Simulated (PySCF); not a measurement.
A side-by-side comparison of computed properties.

First species: C₃H₁₀O₂Si.
Atom-mapped SMILES: `[CH3:1][CH:2]([CH3:3])[O:4][SiH2:5][OH:6]` (hydrogens: H7, H8, H9 on C1; H10 on C2; H11, H12, H13 on C3; H14, H15 on Si5; H16 on O6)

Cartesian coordinates in Å at the PBE0-D3(BJ)/def2-SVP level; atoms count from 1:
```
atom  x, y, z in Å
C1    -1.4682   -1.2539   -0.3738
C2    -0.6310   -0.1368    0.2176
C3    -1.3298    1.2107    0.1595
O4     0.5899   -0.0832   -0.4953
Si5    2.0577    0.4341    0.0752
O6     3.2568   -0.5271   -0.5392
H7    -1.6832   -1.0446   -1.4329
H8    -2.4222   -1.3599    0.1639
H9    -0.9269   -2.2096   -0.3179
H10   -0.4204   -0.3771    1.2800
H11   -0.7123    1.9957    0.6232
H12   -1.5137    1.4952   -0.8881
H13   -2.2942    1.1810    0.6889
H14    2.3984    1.8023   -0.3908
H15    1.9831    0.3788    1.5718
H16    3.1461   -1.4750   -0.4191
```

Second species: C2H9BSi.
InChI=1S/C2H9BSi/c1-3-2-4/h3H,2H2,1,4H3

Levels: PBE0/def2-SVPD for dipole moment, HOMO energy, LUMO energy, HOMO–LUMO gap, static isotropic polarisability and electronic spatial extent ⟨r²⟩ about the centre of nuclear charge; TDDFT PBE0/def2-SVPD for lowest singlet excitation; TDA PBE0/def2-SVPD for lowest triplet excitation (Tamm–Dancoff); ΔSCF PBE0/def2-SVPD for vertical ionisation energy; PBE0-D3(BJ)/def2-SVP for rotational constant A and rotational constant C. Geometries: PBE0-D3(BJ)/def2-SVP. Each species is one conformer at its optimised geometry, gas phase, non-relativistic unless stated. Electronic properties by PySCF.

Dipoles, sizes and rotational constants follow the conformer. The torsions of the flexible species, by atom-mapped SMILES:
- `[CH3:1][CH:2]([CH3:3])[O:4][SiH2:5][OH:6]`: C1–C2–O4–Si5 -152°, C2–O4–Si5–O6 142°, H–O6–Si5–O4 -53°
- `[CH3:1][BH:2][CH2:3][SiH3:4]`: C1–B2–C3–Si4 -91°

Values for the first species:

* Dipole moment: 2.17 D
* HOMO energy: -8.14 eV
* LUMO energy: 0.21 eV
* HOMO–LUMO gap: 8.35 eV
* Lowest singlet excitation: 7.14 eV
* Lowest triplet excitation (Tamm–Dancoff): 6.89 eV
* Static isotropic polarisability: 71.8 au
* Vertical ionisation energy: 10.07 eV
* Electronic spatial extent ⟨r²⟩ about the centre of nuclear charge: 977 bohr²
* Rotational constant A: 5.943 GHz
* Rotational constant C: 1.254 GHz

Question: Estimate the same properties for the second species, and the change in each.

Answer: 
```csv
property,first,second,second less first
dipole moment,2.17 D,0.70 D,-1.47 D
HOMO energy,-8.14 eV,-8.63 eV,-0.49 eV
LUMO energy,0.21 eV,-0.89 eV,-1.10 eV
HOMO–LUMO gap,8.35 eV,7.74 eV,-0.61 eV
lowest singlet excitation,7.14 eV,6.03 eV,-1.11 eV
lowest triplet excitation (Tamm–Dancoff),6.89 eV,5.39 eV,-1.50 eV
static isotropic polarisability,71.8 au,69.1 au,-2.7 au
vertical ionisation energy,10.07 eV,10.62 eV,+0.55 eV
electronic spatial extent ⟨r²⟩ about the centre of nuclear charge,977 bohr²,554 bohr²,-423 bohr²
rotational constant A,5.943 GHz,11.944 GHz,+6.001 GHz
rotational constant C,1.254 GHz,2.528 GHz,+1.274 GHz
```

On the first: In wavenumbers S1 is 57600 cm⁻¹ (1 eV = 8065.54 cm⁻¹). No computed singlet falls in the visible range (750 to 380 nm, 1.65 to 3.26 eV); S1 lies 3.88 eV above its blue end.

On the second: The 10 singlets span 6.03 to 8.66 eV, and their oscillator strengths add up to 0.45. The ΔSCF ionisation energy exceeds −ε(HOMO) by 1.99 eV with PBE0.

Wall-clock times with 13 to 16 atoms in the input: PBE0-D3(BJ)/def2-SVP geometry optimisation (2 runs), 59 s to 3.2 min each; TDDFT PBE0/def2-SVPD (2 runs), 4.4 to 6.2 min each. They ran on one thread of Arm Neoverse N1 or Intel Xeon at 2.5 GHz. Each time covers all that its run computed. The hosts were shared with other jobs.
